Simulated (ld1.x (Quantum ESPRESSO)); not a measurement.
## LDA (PZ) RRKJ dataset for Te, scalar-relativistic all-electron reference.

tellurium (Te), norm-conserving RRKJ (Kleinman–Bylander form), made with ld1.x (Quantum ESPRESSO) 7.5 (LDA (PZ), scalar-relativistic). Core [Ar] 3d10, reference 4s2 4p6 4d10 5s2 5p3 (charge +1). Waves: 4s (bound): rc 1.15 bohr; 4p (bound): rc 1.05 bohr; 4d (bound): rc 1.25 bohr. Local part: the d channel. Core correction: Bessel-smoothed model core inside 0.70 bohr. rho0 = 0.001.

Occupied shells without a wave of their own: 5p, 5s. They enter only through the test configuration that unscreens the potential, and ld1.x also counts them in the model core charge.

All-electron outer shells of the reference configuration (LDA (PZ), scalar-relativistic, ld1.x):

```json
{"shell": "3d", "level (eV)": "-569.43", "outermost node (bohr)": "–", "outermost maximum (bohr)": "0.24"}
{"shell": "4s", "level (eV)": "-173.08", "outermost node (bohr)": "0.38", "outermost maximum (bohr)": "0.70"}
{"shell": "4p", "level (eV)": "-123.27", "outermost node (bohr)": "0.38", "outermost maximum (bohr)": "0.74"}
{"shell": "4d", "level (eV)": "-50.75", "outermost node (bohr)": "0.36", "outermost maximum (bohr)": "0.81"}
{"shell": "5s", "level (eV)": "-23.74", "outermost node (bohr)": "0.91", "outermost maximum (bohr)": "1.77"}
{"shell": "5p", "level (eV)": "-13.90", "outermost node (bohr)": "1.00", "outermost maximum (bohr)": "2.09"}
```

Does the generator finish with these settings?

Yes, a potential is produced.

Estimate the cutoffs (Ry, on a coarse ladder) from which the occupation-weighted sum of valence levels, in a spherical-Bessel basis at the reference potential, stays within 10 and 1 mRy of its value at 400 Ry.

140 Ry and 230 Ry.

Does the potential have ghost states?

No extra level below or beside the all-electron valence levels (s, p, d, f tested).

Which valence shell sets the plane-wave cutoff?

4p: its level needs 140 Ry to come within 1 mRy, against 110 Ry for 5s.

Tests: 4s2 4p6 4d10 5s2 5p4; 4s2 4p6 4d10 5s2 5p2; 4s2 4p6 4d10 5s2 5p1; 4s2 4p6 4d10 5s1 5p5; 4s2 4p6 4d10 5s2 5p4.3; 4s2 4p6 4d10 5s2 5p3.5; 4s2 4p6 4d10 5s2 5p0. Which has the largest error in its energy relative to the reference configuration, and how large is it?

4s2 4p6 4d10 5s2 5p0, with -1465 meV (all-electron minus pseudo) on +82.31 eV.

ld1.x takes every shell without a wave as core, so the model core holds the 5p, 5s electrons as well and exchange and correlation see them twice. This cancels in the reference configuration, but the file is broken for other ones, and its errors say nothing about a proper core correction.

Timing: the calculation behind this took 1.7 s on one thread (processor not recorded).
